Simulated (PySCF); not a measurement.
Some computed properties have been withheld. Give your best values.

Ga(H2S)Et3, C6H17GaS.
SMILES: `C[CH2][Ga](<-[SH2])([CH2]C)[CH2]C`

```tsv
property	level	value
point group	PBE0-D3(BJ)/def2-SVP	?
rotational constants A, B, C	PBE0-D3(BJ)/def2-SVP	1.177, 0.857, 0.824 GHz
dipole moment	PBE0/def2-SVPD	2.12 D
HOMO energy	PBE0/def2-SVPD	-6.55 eV
LUMO energy	PBE0/def2-SVPD	-0.47 eV
lowest singlet excitation	TDDFT PBE0/def2-SVPD	5.15 eV (241 nm, f = 0.004)
strongest line among the 15 lowest singlet transitions	TDDFT PBE0/def2-SVPD	S10 at 6.48 eV (191 nm, f = 0.039)
lowest triplet excitation (Tamm–Dancoff)	TDA PBE0/def2-SVPD	?
static isotropic polarisability	PBE0/def2-SVPD	127.6 au
electronic spatial extent ⟨r²⟩ about the centre of nuclear charge	PBE0/def2-SVPD	1910 bohr²
13C chemical shifts (computed TMS as zero) by class	GIAO B3LYP/pcSseg-1 (pcSseg-2 on Ga)	?
1H chemical shifts (computed TMS as zero) by class	GIAO B3LYP/pcSseg-1 (pcSseg-2 on Ga)	1.74 (2 H), 1.23 (9 H), 0.34 (6 H) ppm
isotropic shieldings of nuclei other than C and H, by class	GIAO B3LYP/pcSseg-1 (pcSseg-2 on Ga)	661 (1 S), 1217 (1 Ga) ppm
```

Gas-phase values; electronic properties from PySCF, density fitting. One conformer (not necessarily the lowest) at the PBE0-D3(BJ)/def2-SVP geometry, without solvent or vibrations. Relativistic effects, spin–orbit coupling among them, are left out although an element past zinc is present. Atoms bound to Ga lack the heavy atom's spin–orbit term in their shielding, so their NMR values are less reliable. NMR classes are plain means over equivalent atoms (diastereotopic ones count apart unless rotation or inversion swaps them), as if these changed places fast; in this geometry the members of some classes differ.

Q: Give the lowest triplet excitation (Tamm–Dancoff).

A: 5.11 eV.

Q: The point group?

A: C1.

Q: The 13C chemical shifts (computed TMS as zero) by class?

A: 15.4 (3 C), 10.1 (3 C) ppm.

No computed singlet falls in the visible range (750 to 380 nm, 1.65 to 3.26 eV); S1 lies 1.89 eV above its blue end. The polarisability is 18.91 Å³ as a volume (1 au = 0.148185 Å³), or 1.28 au for each of the 100 electrons. The vertical singlet–triplet gap S1 − T1 is 0.04 eV (TDDFT singlet less Tamm–Dancoff triplet; S1: HOMO→LUMO, weight 0.87; T1: HOMO→LUMO, weight 0.91). The rotational constants make it an asymmetric top with κ = (2B − A − C)/(A − C) = -0.8, nearer the prolate limit (−1). The 15 singlets span 5.15 to 7.19 eV, and their oscillator strengths add up to 0.15.

For the TDDFT job (PBE0/def2-SVPD), time: 60 s wall, 2.2 min CPU (with the writing of density and orbital grids); peak memory 2.0 GiB. Hardware: an Intel Xeon 6975P-C with 2 threads, no GPU, shared host with 192 logical CPUs at a one-minute load of 17.
